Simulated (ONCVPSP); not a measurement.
## As: what ONCVPSP 4.0.1 does with a changed input

Command:

```bash
oncvpsp.x < As.dat > As.out
```

Input:

```
# ATOM AND REFERENCE CONFIGURATION
# atsym  z   nc   nv     iexc    psfile
  As 33.00    6    2        4      upf
#
#   n    l    f
    1    0    2.00
    2    0    2.00
    2    1    6.00
    3    0    2.00
    3    1    6.00
    3    2   10.00
    4    0    2.00
    4    1    0.00
#
# PSEUDOPOTENTIAL AND OPTIMIZATION
# lmax
    2
#
#   l,   rc,      ep,       ncon, nbas, qcut
    0    1.80    0.00    3    6    4.40
    1    1.50    0.00    4    9    6.20
    2    1.90    0.10    3    6    5.50
#
# LOCAL POTENTIAL
# lloc, lpopt,  rc(5),   dvloc0
    4    5    1.15    0.00
#
# VANDERBILT-KLEINMAN-BYLANDER PROJECTORs
# l, nproj, debl
    0    2    2.80
    1    2    1.40
    2    2    1.60
#
# MODEL CORE CHARGE
# icmod, fcfact, rcfact
    3    3.00    1.05
#
# LOG DERIVATIVE ANALYSIS
# epsh1, epsh2, depsh
   -2.00    5.00    0.02
#
# OUTPUT GRID
# rlmax, drl
    6.00    0.01
#
# TEST CONFIGURATIONS
# ncnf
    4
# nvcnf
#   n    l    f
    2
    4    0    2.00
    4    1    2.00
#
    2
    4    0    2.00
    4    1    1.00
#
    2
    4    0    2.00
    4    1    0.00
#
    2
    4    0    2.00
    4    1    2.50
#
```

This is an input that runs to its end, with one change: occupation of the last valence shell set to 0.00. The unchanged file is no sound one. Note: ghosts flagged at negative energy: p at -80.4 eV; GHOST(+) flagged for s at 72.4 eV. A true bound ghost makes a file unfit for plane-wave use.

Q: How does the run end?

A: The program refuses the input: "test_data: f <= 0.0, reference configuration line 8".

```
ONCVPSP  (Optimized Norm-Conservinng Vanderbilt PSeudopotential)
scalar-relativistic version 4.0.1

test_data: f <= 0.0, reference configuration line   8
ERROR: test_data found   1 ERROR; stopping
```
